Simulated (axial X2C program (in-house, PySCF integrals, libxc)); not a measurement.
**Levels of DsN by electron attachment to DsN⁺ (EOM-EA-CCSD)**

Calculated with an in-house all-electron X2C program for linear molecules (integrals from PySCF): two-component X2C with atomic mean-field Coulomb and Gaunt terms, Gaussian nuclei, basis Ds dyall-acv3z, N dyall-av3z with contracted cores.

R = 1.546 Å (0.920 times 1.680 Å, the PBE0 minimum at charge 0 for the lowest determinant).

Levels of DsN obtained by attaching an electron to DsN⁺:

| Ω | binding energy (eV) | above lowest (cm⁻¹) | attached spinor | one-particle weight |
| --- | --- | --- | --- | --- |
| 1/2 | 8.805 | 0 | 27% Ds pπ, 24% Ds dπ, 23% N pπ | 0.96 |
| 3/2 | 7.091 | 13820 | 35% Ds dπ, 32% N pπ, 19% Ds pπ | 0.95 |
| 1/2 | 6.014 | 22505 | 33% Ds pσ, 20% Ds dσ, 12% N pπ | 0.95 |
| 1/2 | 3.557 | 42326 | 48% Ds pπ, 19% N pπ, 10% Ds dπ | 0.96 |
| 3/2 | 3.130 | 45765 | 62% Ds pπ, 20% N pπ, 10% Ds dπ | 0.97 |

This point took 51 s on 1 thread of Arm Neoverse V1 (shared host).

Reference electrons by ω block (each with its −ω partner): 1/2: 31, 3/2: 17, 5/2: 8, 7/2: 2. 14 electrons of DsN⁺ correlated (inner shells frozen), 92 natural virtual spinors (a truncated set); levels can be off by some tenths of an eV. Roots sought by Ω: (1/2: 5, 3/2: 4, 5/2: 2, 7/2: 1); the list ends where they run out and leaves out roots under 60 % one-particle weight. The solver can skip a root, and states that need a further excitation, which the method places far too high, are missing though they may lie low or lowest. T1 of the reference 0.028 (Lee–Taylor). The reference was not checked to be the lowest state of its species. Number of frozen shells: Ds 6 s, 5 p, 3 d, 2 f; N 1 s. Large amplitudes in the reference (orbital relaxation or multireference character) lower the reliability.
